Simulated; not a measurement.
Input and output for C9H14 (`CC(C)(C)C1C=CC=C1`).

```yaml
crystal:
  periodic: [false, false, false]
  atoms:
    - {symbol: C, position_ang: [-0.230164, -0.826921, -1.810078]}
    - {symbol: C, position_ang: [-0.418055, -0.656017, -0.408923]}
    - {symbol: C, position_ang: [1.034036, -1.425713, 0.076098]}
    - {symbol: C, position_ang: [-1.423821, -1.482582, 0.099025]}
    - {symbol: C, position_ang: [-0.456544, 0.678438, 0.031074]}
    - {symbol: C, position_ang: [0.828294, 1.673734, -0.410354]}
    - {symbol: C, position_ang: [1.232096, 2.374118, 0.557562]}
    - {symbol: C, position_ang: [0.602076, 1.959355, 1.946864]}
    - {symbol: C, position_ang: [-0.442029, 1.137490, 1.526629]}
    - {symbol: H, position_ang: [0.531077, -0.259322, -2.434631]}
    - {symbol: H, position_ang: [-1.141135, -0.490733, -2.315125]}
    - {symbol: H, position_ang: [-0.124993, -1.867658, -2.259902]}
    - {symbol: H, position_ang: [2.122973, -0.781894, -0.349657]}
    - {symbol: H, position_ang: [0.961499, -2.343794, -0.168824]}
    - {symbol: H, position_ang: [1.150775, -1.353952, 1.247757]}
    - {symbol: H, position_ang: [-1.427409, -2.691550, -0.185554]}
    - {symbol: H, position_ang: [-1.407486, -1.548250, 1.285795]}
    - {symbol: H, position_ang: [-2.451079, -1.077769, -0.343387]}
    - {symbol: H, position_ang: [-1.386127, 1.027759, -0.386911]}
    - {symbol: H, position_ang: [1.064418, 1.677651, -1.528667]}
    - {symbol: H, position_ang: [1.759638, 3.144189, 0.513192]}
    - {symbol: H, position_ang: [0.594887, 2.410621, 2.777265]}
    - {symbol: H, position_ang: [-1.085001, 0.480965, 2.087846]}
basis:
  gaussian: {orbitals: x2c-TZVPPall}
total_charge: -1
magnetization: {spin_polarized: false, initial_magnetization: 1}
hamiltonian: {xc: {name: B97}, pseudopotentials: {relativity: none}}
output: {forces: true}
```

```sh
$ dft run in.yaml --threads 4 --pin off --events-out ev --progress --plain --max-ram 66560MiB --backend cuda --devices 0, --max-vram 37GiB
```

Output, abridged:

```
Functional definition: B97
2446 factors; their error is unknown
mean field evaluation 1: about -9537.8821 eV, gradient 7.9e1 eV
mean field evaluation 2: about -9508.7873 eV, gradient 1.3e2 eV
mean field evaluation 4: about -9552.6622 eV, gradient 1.8e1 eV
mean field evaluation 8: about -9554.1199 eV, gradient 8.1e-1 eV
mean field evaluation 16: about -9554.0944 eV, gradient 9.4e-3 eV
mean field -9554.09442102 eV, -351.1064939747 hartree, gradient 6.4e-5 eV, S^2 0.750000; 5 other end points of the search recorded, 0 dependent functions left out
reference -9554.09445818 eV, -351.1064953403 hartree; 35, 34 occupied and 440, 441 virtual orbitals, 2446 factors
WARN: the results are in doubt because the basis set is contracted for relativity, which is off
Total energy: -9554.09445818 eV, -351.1064953403 hartree
Atom 0 at    -0.230164    -0.826921    -1.810078 Å, force    -0.419941    -0.295738    -6.449654 eV/Å
Atom 1 at    -0.418055    -0.656017    -0.408923 Å, force     7.663902    -3.803262     1.099836 eV/Å
Atom 2 at     1.034036    -1.425713     0.076098 Å, force     2.386364     9.342126     3.664125 eV/Å
Atom 3 at    -1.423821    -1.482582     0.099025 Å, force    -5.291267    -4.714856     2.357232 eV/Å
Atom 4 at    -0.456544     0.678438     0.031074 Å, force     2.878184     6.409430     2.139944 eV/Å
Atom 5 at     0.828294     1.673734    -0.410354 Å, force    -4.198496    -5.085972    -6.437499 eV/Å
Atom 6 at     1.232096     2.374118     0.557562 Å, force    -3.008025    -3.075263     7.880065 eV/Å
Atom 7 at     0.602076     1.959355     1.946864 Å, force     0.185536    -2.915149    -9.857499 eV/Å
Atom 8 at    -0.442029     1.137490     1.526629 Å, force    -0.827684    -2.323583    -0.724900 eV/Å
Atom 9 at     0.531077    -0.259322    -2.434631 Å, force    -0.247831    -0.250841     1.565727 eV/Å
Atom 10 at    -1.141135    -0.490733    -2.315125 Å, force    -0.622661     0.173698    -0.318648 eV/Å
Atom 11 at    -0.124993    -1.867658    -2.259902 Å, force    -0.076023     0.698393     1.192283 eV/Å
Atom 12 at     2.122973    -0.781894    -0.349657 Å, force    -3.502842    -2.053730     0.925465 eV/Å
Atom 13 at     0.961499    -2.343794    -0.168824 Å, force    -0.073009    -6.568708    -2.120218 eV/Å
Atom 14 at     1.150775    -1.353952     1.247757 Å, force    -0.337706    -0.059925    -2.066094 eV/Å
Atom 15 at    -1.427409    -2.691550    -0.185554 Å, force     0.322646     2.989281     0.229391 eV/Å
Atom 16 at    -1.407486    -1.548250     1.285795 Å, force    -0.375426     0.545386    -2.196354 eV/Å
Atom 17 at    -2.451079    -1.077769    -0.343387 Å, force     1.378556    -0.812086     1.243618 eV/Å
Atom 18 at    -1.386127     1.027759    -0.386911 Å, force    -1.022270     0.947520    -0.744290 eV/Å
Atom 19 at     1.064418     1.677651    -1.528667 Å, force    -0.022539     0.467095     1.717777 eV/Å
Atom 20 at     1.759638     3.144189     0.513192 Å, force     5.049452     6.471691    -0.429629 eV/Å
Atom 21 at     0.594887     2.410621     2.777265 Å, force     0.426186     3.732394     6.238394 eV/Å
Atom 22 at    -1.085001     0.480965     2.087846 Å, force    -0.265107     0.182100     1.090925 eV/Å
Dipole moment:    -0.174742    -0.638091    -0.536506 e Å
In doubt: the basis set is contracted for relativity, which is off
```

It took 27 s on 4 threads of an AMD EPYC 7R13 on a shared host and a share of an NVIDIA H100 80 GB, with 1.4 GiB of host memory at the peak.
